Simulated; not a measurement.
Which method gave which barrier?

Saddle point of C$_{2}$H$_{10}$AlN, singlet (C₂H₈AlN ([CH3][Al]([CH3])[NH2]) + H₂ → CH₆AlN ([CH3][AlH][NH2]) + CH₄; bonds formed: Al1–H6, C2–H5; bonds broken: Al1–C2, H5–H6), PBE0-D4/def2-TZVP structure:

Al1  (-0.443, 0.050, -0.007)
C2  (1.364, -0.485, 0.990)
C3  (-0.305, -0.153, -1.935)
N4  (-1.145, 1.478, 0.793)
H5  (0.086, -1.213, 0.943)
H6  (-0.916, -1.494, 0.697)
H7  (1.613, 0.582, 1.066)
H8  (1.523, -0.895, 1.991)
H9  (2.058, -0.964, 0.298)
H10  (0.087, -1.138, -2.204)
H11  (-1.278, -0.046, -2.422)
H12  (0.360, 0.602, -2.367)
H13  (-1.888, 2.016, 0.376)
H14  (-1.117, 1.660, 1.783)
(Å)

Basis: def2-TZVPP, with def2-QZVPP for the basis limit; cores frozen in the correlated methods. Extrapolation: Hartree–Fock as exp(−7.88 √X), correlation as X^−2.97. Four methods, as single points on the PBE0-D4 structures, gave these electronic barriers from the start structure: 1.185, 1.275, 1.540, 1.910 eV.

Q: The methods were, in alphabetical order, BHLYP-D4, HF, PBE-D4, PBE0-D4. Which gave which? (A judgement: the text doesn't fix the answer.)

A: Computed: PBE-D4 1.185; PBE0-D4 1.275; BHLYP-D4 1.540; HF 1.910 eV. For comparison, CCSD(T) at an estimated basis limit (MP2 extrapolated from triple and quadruple zeta, plus CCSD(T) − MP2 in triple zeta) gives 1.492 eV.

T1 diagnostic: at most 0.011.

Labels in which every atom is bracketed show which atoms are joined, not bond orders.

For scale, one of the runs: CCSD(T)/def2-TZVPP, 275 basis functions, launched by `dft run in.yaml --threads 4 --pin off --events-out ev --progress --plain --max-ram 9574MiB`. Hardware: 4 CPU threads of an Intel Xeon, shared host. Wall time 3.3 min; peak host memory 7.4 GiB.
